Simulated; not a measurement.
Reactions of `C=C[Si](N)(Cl)O[SiH3]`.

Isolated molecules relaxed with PBE0-D4/def2-TZVP; ΔE leaves out vibrations. CBS: MP2 limit from def2 TZ/QZ plus the TZ coupled-cluster correction, frozen cores. This one scheme is used for every species. Functionals use def2-TZVPP. Elements past krypton have def2 core potentials. For In outer-core shells are correlated without core-valence functions, which leaves a few kJ/mol of doubt a bond. Scalar relativity is left out up to krypton. One conformer a species, not always the lowest.

| reaction | PBE-D4 (kJ/mol) | MP2/CBS(def2) (kJ/mol) | ωB97M-V (kJ/mol) | CCSD(T)/CBS(def2) (kJ/mol) |
| --- | --- | --- | --- | --- |
| `C=C[Si](N)(Cl)O[SiH3]` + `FCCCl` → `FC([SiH3])CCl` + `C=C[Si](N)(O)Cl` | 113 | 136 | 130 | 133 |
| `C=C[Si](N)(Cl)O[SiH3]` + `N=C(F)F` → `FC(F)=N[SiH3]` + `C=C[Si](N)(O)Cl` | 48 | 56 | 57 | 59 |
| `C=C[Si](N)(Cl)O[SiH3]` + `[NH2][Zn][OH]` → `[NH2][Zn][O][SiH3]` + `C=C[Si](N)(O)Cl` | 1 | 0 | -1 | -1 |
| `C=C[Si](N)(Cl)O[SiH3]` + `NCF` → `FCN[SiH3]` + `C=C[Si](N)(O)Cl` | 60 | 68 | 67 | 68 |
| `C=C[Si](N)(Cl)O[SiH3]` + `[F][In]([O][SiH3])[O][SiH3]` → `C=C[Si](N)(F)O[SiH3]` + `[SiH3][O][In]([Cl])[O][SiH3]` | -97 | -107 | -109 | -110 |
| `C=C[Si](N)(Cl)O[SiH3]` + `[OH][In]([F])[F]` → `C=C[Si](N)(O)Cl` + `[F][In]([F])[O][SiH3]` | 15 | 11 | 13 | 11 |
| `C=C[Si](N)(Cl)O[SiH3]` + `OC(O)O` → `OC(O)O[SiH3]` + `C=C[Si](N)(O)Cl` | 19 | 23 | 21 | 23 |
| `C=C[Si](N)(Cl)O[SiH3]` + `[SiH3]OBO[SiH3]` → `C=C[SiH](N)Cl` + `[SiH3]OB(O[SiH3])O[SiH3]` | -7 | 3 | -2 | -1 |
| `C=C[Si](N)(Cl)O[SiH3]` + `O[SiH2]N[SiH3]` → `[SiH3]N[SiH2]O[SiH3]` + `C=C[Si](N)(O)Cl` | 1 | 3 | 3 | 2 |
| `C=C[Si](N)(Cl)O[SiH3]` + CH₃OH → `C=COC` + `N[SiH](Cl)O[SiH3]` | 39 | 55 | 47 | 52 |

Largest T1 diagnostic: 0.018, for `[OH][In]([F])[F]`.

Wall-clock times of runs on species here (5 to 16 atoms): PBE0-D4/def2-TZVPP single point (25 runs), 1.1 to 18 s each on 2 to 4 threads, plus one NVIDIA H100 GPU for 7 of the runs; PBE0-D4/def2-TZVP vibrational analysis (15 runs), 29 s to 2.9 min each on 2 to 4 threads, plus one NVIDIA H100 GPU for 2 of the runs. They ran on various AMD EPYC and Arm Neoverse processors (where recorded). Some hosts and some GPUs were shared, and the program was a development build.
